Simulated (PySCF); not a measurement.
# Radial density of At²⁺ (astatine, charge +2)

UHF, [Xe] 4f14 5d10 6s1 6p4, high-spin 4P determinant (an excited configuration). All numbers are calculated (PySCF 2.14, scalar relativity by spin-free X2C-1e, in aug-cc-pVTZ-DK3 (9s8p6d3f, 84 functions)).

```
r (bohr)  4πr²ρ (e/bohr)  4πr²(ρα − ρβ)
  0.0145           111.5         0.0138
  0.0244           112.1         0.0339
  0.0411           159.4         0.0455
  0.0691           135.9        -0.0180
   0.116           148.9         0.0850
   0.196           103.5         0.0008
   0.329           106.0         0.1268
   0.553           44.30         0.2709
   0.931           25.06        -0.0651
    1.57           6.954         1.5709
    2.63           2.119         1.1444
    4.43          0.1171         0.0340
    7.45       0.0003763         0.0001
```

Densities and radii are taken from the X2C orbitals without a picture-change correction, which distorts them close to the nucleus.

Spin-orbit coupling is strong in this species (close to jj coupling), so the high-spin LS determinant is a model state, not a physical level.

Task: Where is the radial spin density 4πr²(ρα − ρβ) most negative, and why is it negative at all?

Result: Around r = 0.931 bohr, down to -0.0651 e/bohr: exchange with the open shell polarises the paired shells in an unrestricted calculation.
